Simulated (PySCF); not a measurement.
A GIAO shielding run with PySCF 2.14 (density fitting, non-relativistic, gas phase) on `C(CC)[SiH2]O[SiH3]`, C3H12OSi2:

```
{"job": {"kind": "nmr", "xc": "PBE0", "basis": "pcSseg-1"}, "charge": 0, "multiplicity": 1}
C     -2.667957     0.625750    -0.041833
C     -1.920677    -0.698554     0.034383
C     -0.418502    -0.508666     0.234047
Si     0.466837     0.379404    -1.194618
O      2.069998     0.195038    -1.019238
Si     3.524778    -0.060331    -0.362348
H     -3.741214     0.457730    -0.105578
H     -2.466672     1.225074     0.843710
H     -2.355209     1.191581    -0.915447
H     -2.095164    -1.264589    -0.883229
H     -2.325268    -1.285240     0.864699
H     -0.256370     0.036532     1.167559
H      0.040966    -1.491292     0.372292
H      0.162435    -0.240216    -2.486391
H      0.242055     1.826882    -1.198434
H      3.493660    -1.351806     0.325196
H      4.451668    -0.058852    -1.490113
H      3.785878     1.027873     0.578926
```

Hardware: 1 thread of an Arm Neoverse V2, shared host. The job also computes population analyses, field gradients.

Problem. How large is the calculation?

Solution. 66 electrons, 176 basis functions and 960 auxiliary functions.

Problem. How long does it take?

Solution. 20 s of wall time, with 13 SCF cycles and 4 response iterations. Times on a shared host scatter by some tens of per cent.
